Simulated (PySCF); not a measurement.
Structure problem from calculated spectra and properties.

Formula: C5H12N2Si.

- Rotational structure: rotational constants A, B, C: 3.185, 1.178, 0.919 GHz [PBE0-D3(BJ)/def2-SVP]
- Dipole: 2.12 D [wB97X-D/def2-SVPD]
- Triplet: lowest triplet excitation (Tamm–Dancoff): 3.59 eV [TDA wB97X-D/def2-SVPD]
- UV, first state: lowest singlet excitation: 5.36 eV (231 nm, f = 0.209) [TDDFT wB97X-D/def2-SVPD]
- Polarisability: 100.2 au [wB97X-D/def2-SVPD]
- 13C NMR: chemical shifts (computed TMS as zero) by class: 126.4 (1 C), 48.0 (1 C), 35.1 (1 C), -1.9 (2 C) ppm [GIAO KT3/pcSseg-1]

The electronic properties come from PySCF, for the isolated species, density fitting. Levels stand in brackets. Isolated species at its PBE0-D3(BJ)/def2-SVP geometry (one conformer only). NMR values are class means; diastereotopic atoms form classes of their own.

Task: Propose a structure and show how it fits.

Result: Numbering: `[CH3:1][SiH:2]([CH3:3])[N:4]1[CH2:5][CH2:6][CH:7]=[N:8]1`. Its formula, C5H12N2Si, gives 2 degrees of unsaturation: 1 ring and 1 π bond in the structure found. 5 carbons fall into 4 classes; from least to most shielded: C=N carbon [C7] (126.4 ppm), ring sp3 carbon bound to nitrogen [C5] (48.0 ppm), ring CH2 carbon [C6] (35.1 ppm), Si-methyl carbon [C1/C3] (-1.9 ppm, 2 C). The optimised geometry has point group C1 and is an asymmetric top. Structure: `C[SiH](C)N1CCC=N1`. Computed isomers that give other values at the same levels: `C/N=C/[C@@H]1CN[SiH2]C1` (rotational constant A: 3.439 GHz; this holds for the one conformer computed); `C=CCN([SiH3])/N=C/C` (static isotropic polarisability: 109.9 au); `C=CC[C@H]1CN[SiH2]N1` (rotational constant A: 4.544 GHz; this holds for the one conformer computed). The assignments are read from this structure; whether some other isomer fits the data as well wasn't checked.

Wall time of the runs with 20 atoms in the input: KT3/pcSseg-1 NMR shielding, 42 s; TDDFT wB97X-D/def2-SVPD (2 runs), 2.2 to 2.4 min each; PBE0-D3(BJ)/def2-SVP geometry optimisation (3 runs), 2 to 3.6 min each. They ran on one thread of AMD EPYC or Arm Neoverse V2. The times give a sense of scale, and aren't a controlled comparison. The hosts were shared with other jobs.
